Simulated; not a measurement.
Input (PBE0/def2-QZVPP):
A basis named .json is the Basis Set Exchange file of that set.

Input:
```yaml
crystal:
  periodic: [false, false, false]
  atoms:
    - {symbol: C, position_ang: [2.44205183, 0.52179049, -0.59620332]}
    - {symbol: C, position_ang: [1.49964173, -0.07061435, 0.46673631]}
    - {symbol: C, position_ang: [0.14089565, 0.51343107, 0.40214243]}
    - {symbol: C, position_ang: [-1.02527076, -0.25215002, 0.04792754]}
    - {symbol: O, position_ang: [-0.94619449, -1.45431377, -0.21376889]}
    - {symbol: C, position_ang: [-2.35615197, 0.47193234, 0.00139444]}
    - {symbol: H, position_ang: [2.52731750, 1.60534129, -0.49278681]}
    - {symbol: H, position_ang: [2.07478154, 0.30490105, -1.59999263]}
    - {symbol: H, position_ang: [3.44045445, 0.09297813, -0.49873292]}
    - {symbol: H, position_ang: [1.42650619, -1.15109698, 0.34500935]}
    - {symbol: H, position_ang: [1.92719462, 0.12643151, 1.45751216]}
    - {symbol: H, position_ang: [0.02114102, 1.57478152, 0.59773704]}
    - {symbol: H, position_ang: [-2.33219561, 1.26930015, -0.74552112]}
    - {symbol: H, position_ang: [-2.57679909, 0.93772302, 0.96475608]}
    - {symbol: H, position_ang: [-3.14584370, -0.23218651, -0.24981462]}
basis:
  gaussian:
    orbitals: def2-QZVPP.json
hamiltonian:
  xc: {name: PBE0}
magnetization: {spin_polarized: true, initial_magnetization: 1}
```

End of the output:

```
integrals: 0.99 GiB planned
1607 factors; their error is unknown
0.79 GiB of the device are held for the grids
4.81 GiB of device memory are held for the factors and their scratch space
mean field: 7.97 GiB planned
mean field evaluation 1: about -7360.4338 eV, gradient 5.2e1 eV
mean field evaluation 2: about -7356.7933 eV, gradient 5.9e1 eV
mean field evaluation 4: about -7372.2364 eV, gradient 4.7e0 eV
mean field evaluation 8: about -7372.3248 eV, gradient 1.6e-1 eV
mean field evaluation 16: about -7372.3255 eV, gradient 8.9e-4 eV
mean field -7372.32549725 eV, -270.9279648823 hartree, gradient 3.9e-5 eV, S^2 0.765674; 0 other end points of the search recorded, 0 dependent functions left out
reference -7372.32554201 eV, -270.9279665272 hartree; 24, 23 occupied and 588, 589 virtual orbitals, 1607 factors
Total energy: -7372.32554201 eV, -270.9279665272 hartree
```
